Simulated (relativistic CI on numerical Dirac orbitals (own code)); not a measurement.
Sg⁴⁶⁺: sensitivity of the levels to the model

Base calculation: Dirac-Coulomb-Breit CI, separate exchange-only KLI orbitals for each configuration, model QED (radiative potential, 1s self-energy scaled to tabulated hydrogen-like ionisation energies), unscaled Slater integrals.

Configurations in the expansion (outside the closed core [Ar] 3d10 4s2): 4p6 4d10 4f14, 4p6 4d10 4f13 5s, 4p6 4d10 4f12 5s2, 4p6 4d10 4f13 5p, 4p6 4d10 4f12 5s 5p, 4p6 4d10 4f13 5d, 4p6 4d9 4f14 5s, 4p6 4d10 4f12 5p2, 4p6 4d10 4f12 5s 5d, 4p6 4d9 4f13 5s2, 4p6 4d10 4f13 5f, 4p6 4d10 4f12 5p 5d, 4p6 4d9 4f13 5s 5p, 4p6 4d9 4f14 5p, 4p6 4d10 4f13 6s, 4p6 4d10 4f13 5g, 4p6 4d10 4f12 5d2, 4p6 4d9 4f13 5p2, 4p6 4d9 4f13 5s 5d, 4p6 4d8 4f14 5s2, 4p6 4d10 4f13 6p, 4p6 4d9 4f14 5d, 4p5 4d10 4f13 5s2, 4p6 4d10 4f13 6d, 4p5 4d10 4f14 5s, 4p6 4d9 4f13 5p 5d, 4p6 4d8 4f14 5s 5p, 4p5 4d10 4f13 5s 5p, 4p6 4d10 4f13 6f, 4p6 4d9 4f14 5f, 4p6 4d10 4f13 7s, 4p6 4d9 4f13 5d2, 4p6 4d8 4f14 5p2, 4p6 4d8 4f14 5s 5d, 4p5 4d10 4f14 5p, 4p6 4d9 4f14 6s. Levels of other configurations are missing.

Variants: (1) QED terms removed. Shifts of the energy above 4p6 4d10 4f14 1S_0, in eV, for the lowest level and the first level of each name with at least 55 % of one term (blank where a level changes its place among those of its configuration and J or its character, or is not in the variant):

| Level | Base | Δ(1) |
| --- | --- | --- |
| 4p6 4d10 4f14 1S_0 | 0.000 | 0.000 |
| 4p6 4d10 4f13 5s 3F°_4 | 336.836 | -2.048 |
| 4p6 4d10 4f13 5s 3F°_2 | 364.318 | -2.141 |
| 4p6 4d10 4f13 5p 3D_3 | 437.094 | -0.573 |
| 4p6 4d10 4f13 5p 3G_3 | 464.720 | -0.663 |
| 4p6 4d10 4f13 5p 3G_5 | 632.494 | -0.560 |
| 4p6 4d10 4f13 5p 3F_4 | 636.703 | -0.558 |
| 4p6 4d10 4f13 5p 3D_1 | 657.931 | -0.656 |
| 4p6 4d10 4f12 5s2 3H_6 | 685.059 | -4.193 |
| 4p6 4d10 4f12 5s2 3F_4 | 686.935 | -4.191 |
| 4p6 4d10 4f12 5s2 3P_0 | 706.452 | -4.195 |
| 4p6 4d10 4f12 5s2 3H_5 | 711.688 | -4.283 |
| 4p6 4d10 4f12 5s2 3F_3 | 714.782 | -4.283 |
| 4p6 4d10 4f12 5s2 3P_2 | 721.352 | -4.283 |
| 4p6 4d10 4f12 5s2 1I_6 | 722.956 | -4.281 |
| 4p6 4d10 4f12 5s2 3P_1 | 725.825 | -4.282 |
| 4p6 4d10 4f12 5s2 3H_4 | 740.441 | -4.374 |
| 4p6 4d10 4f12 5s2 1S_0 | 762.434 | -4.369 |
| 4p6 4d10 4f13 5d 3P°_2 | 781.624 | -0.134 |
| 4p6 4d10 4f12 5s 5p 3P°_0 | 795.748 | -2.683 |

At this charge energies of transitions that change n are usually good to better than 1 %, and those within a shell (Δn = 0) to a few per cent.

Ionisation energy from the two ground configurations alone: base 2443.8 eV.

LS names give the leading component of a level, which can be under half, so a name can repeat, a term be missing and a line seem to break the LS rules.

Of two timed runs behind this, the shorter took 4.9 s of wall time and the longer 7 s, on one thread (processor not recorded).
